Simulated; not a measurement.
Reactions of C$_{2}$H$_{7}$AlTe (`[CH3][Al]([CH3])[TeH]`).

Computed with an electronic-structure code on PBE0-D4/def2-TZVP structures; ΔE is electronic, products minus reactants. CBS: MP2 limit from def2 TZ/QZ plus the TZ coupled-cluster correction, frozen cores. DFT in def2-TZVPP. B3LYP here is the variant with VWN-RPA as its local correlation; programs differ in this. Elements past krypton have def2 core potentials. For In, Se, Te outer-core shells are correlated without core-valence functions, which leaves a few kJ/mol of doubt a bond. Scalar relativity is left out up to krypton. One conformer a species, not always the lowest.

```csv
reaction,r2SCAN-D4 (kJ/mol),PBE0-D4 (kJ/mol),HF/CBS(def2) (kJ/mol),B3LYP-D4 (kJ/mol),CCSD(T)/CBS(def2) (kJ/mol)
`[CH3][Al]([CH3])[TeH]` + `FCC(F)F` → `CC(F)C(F)F` + `[CH3][AlH][TeH]`,26,26,20,27,26
`[CH3][Al]([CH3])[TeH]` + `FC(S)[SeH]` → `FC(S)[TeH]` + `[CH3][Al]([CH3])[SeH]`,-6,-4,-5,-9,-8
`[CH3][Al]([CH3])[TeH]` + `C=C(N)Cl` → `C=C(N)[TeH]` + `[CH3][Al]([CH3])[Cl]`,-63,-58,-69,-69,-69
`[CH3][Al]([CH3])[TeH]` + `[CH3][In]([OH])[F]` → `C[O][In]([CH3])[F]` + `[CH3][AlH][TeH]`,100,99,83,94,103
`[CH3][Al]([CH3])[TeH]` + `BNB(C)N` → `B[NH][Al]([CH3])[CH3]` + `CB(N)[TeH]`,69,73,79,68,67
```

Largest T1 diagnostic: 0.016, for `[CH3][In]([OH])[F]`.

Wall-clock times of runs on species here (7 to 14 atoms): PBE0-D4/def2-TZVPP single point (15 runs), 1.6 to 7 s each; PBE0-D4/def2-TZVP vibrational analysis (12 runs), 59 s to 4.3 min each. They ran on 2 to 4 threads of various Arm Neoverse and Intel Xeon processors (where recorded). Some hosts were shared, so the times are rough. The program was a development build.
